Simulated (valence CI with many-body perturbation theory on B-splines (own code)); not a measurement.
Questions on Mt⁵⁸⁺

Level of theory: configuration interaction combined with many-body perturbation theory (CI+MBPT): five valence electrons over a frozen Dirac-Fock core [Kr] 4d10, a basis of 7 s, 7 p, 7 d, 7 f, 4 g, 2 h functions for each j, with the one-electron correlation potential Σ1, the two-electron term Σ2, the three-electron term Σ3, Breit, model QED; selected CI, second order for the rest, scaled by the run's own slope (own B-spline code, finite nucleus).

The last digits are not significant, and no measured levels were compared; by estimate large intervals hold to a few tenths of a per cent, small ones and those within an open d or f shell to about a per cent. Among the levels kept, up to 960 cm⁻¹ of a level comes from second order outside the variational space, and about a tenth of that is noise between levels of different J, which matters for small intervals. Only levels of the ground parity were solved; by the run's estimate the other parity begins above the list, which can be wrong where configurations are misplaced. The start configuration was taken from a lighter ion of the sequence.

Levels are named by their leading jj configuration (3d3/2^4 stands for four electrons in 3d with j = 3/2), which in mixed levels can hold well under half, so a name can repeat and another be missing.

Rates and lifetimes use the calculated energies. Strong lines usually hold to 10 to 20 %, long lifetimes can be off by a factor of two.

(1) What is the ground level?

(2) Name the longest-lived excited levels whose lifetime is computed, and their main decay.

(3) How well does LS coupling describe the low levels?

(4) What is the ionisation energy?

Results:

(1) (4f5/2^5) J=5/2, composition 34 % 4f⁵ ⁴G° + 23 % 4f⁵ ²F° + 14 % 4f⁵ ⁶H°, g = 0.779.

(2) (4f5/2^4 4f7/2) J=11/2 at 330620 cm⁻¹ lives 34.2 ms, mostly by M1 to (4f5/2^4 4f7/2) J=9/2. The lifetime of (4f5/2^4 4f7/2) J=15/2 is too uncertain to give, and may be longer. The lifetime of (4f5/2^3 4f7/2^2) J=21/2 is too uncertain to give, and may be longer.

(3) Among the lowest 20 levels the leading LS term, summed over configurations, holds 30 % on average. For single configurations the figures are 30 % in LS and 96 % in jj coupling. Terms mix most in the J = 9/2 level at 383040 cm⁻¹, where the leading one holds 19 %.

(4) 3596.1 eV.

Time and hardware: the calculation behind this took 6 min on one thread of Intel Xeon at 2.3 GHz. The host was shared, so the time is rough.
